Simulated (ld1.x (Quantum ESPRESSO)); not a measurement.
Dy: ultrasoft pseudisation with PBE, scalar-relativistic reference atom.

| Quantity | Value |
| --- | --- |
| Element | Dy (Z = 66) |
| Generator | ld1.x (Quantum ESPRESSO) 7.5 |
| Type | ultrasoft |
| Functional | PBE |
| Relativity | scalar-relativistic |
| Frozen core | [Kr] 4d10 |
| Valence charge | 20 |
| Reference configuration | 4f10 5s2 5p6 5d0 6s1.75 6p0.25 |
| Partial waves | 5s (bound): rcut 1.85, rcutus 2.40 bohr; 6s (bound): rcut 1.85, rcutus 2.40 bohr; 5p (bound): rcut 2.45, rcutus 2.95 bohr; 6p (bound): rcut 2.45, rcutus 2.95 bohr; 5d (bound, empty): rcut 3.00, rcutus 3.40 bohr; 5d channel at 0.3 Ry: rcut 3.00, rcutus 3.40 bohr; 4f (bound): rcut 0.85, rcutus 0.90 bohr; 4f channel at 4.7 Ry: rcut 0.85, rcutus 0.90 bohr |
| Local potential | all-electron potential smoothed inside 2.40 bohr (lloc = -1) |
| Core correction | none |
| Augmentation charge | PSQ, radius 0.80 bohr |

All-electron outer shells of the reference configuration (PBE, scalar-relativistic, ld1.x):

| shell | level (eV) | outermost node (bohr) | outermost maximum (bohr) |
| --- | --- | --- | --- |
| 4p | -291.97 | 0.28 | 0.51 |
| 4d | -153.38 | 0.26 | 0.53 |
| 5s | -49.30 | 0.63 | 1.16 |
| 5p | -25.73 | 0.67 | 1.33 |
| 6s | -3.96 | 1.57 | 3.44 |
| 4f | -3.48 | – | 0.54 |
| 5d | -1.44 | 0.76 | 2.09 |
| 6p | -1.33 | 1.92 | 4.76 |

Task: Is a potential produced?

Result: No. ld1.x (Quantum ESPRESSO) 7.5 stopped with "chargeps: negative rho": the pseudo-density turned negative during the self-consistent test, most likely because a state had been found with a wrong node count and its wave set to zero before. Before that it printed "Warning: n=2, l=1 expected 0 nodes, found 1".

The calculation behind this lasted 0.63 s of wall time on one thread (processor not recorded).
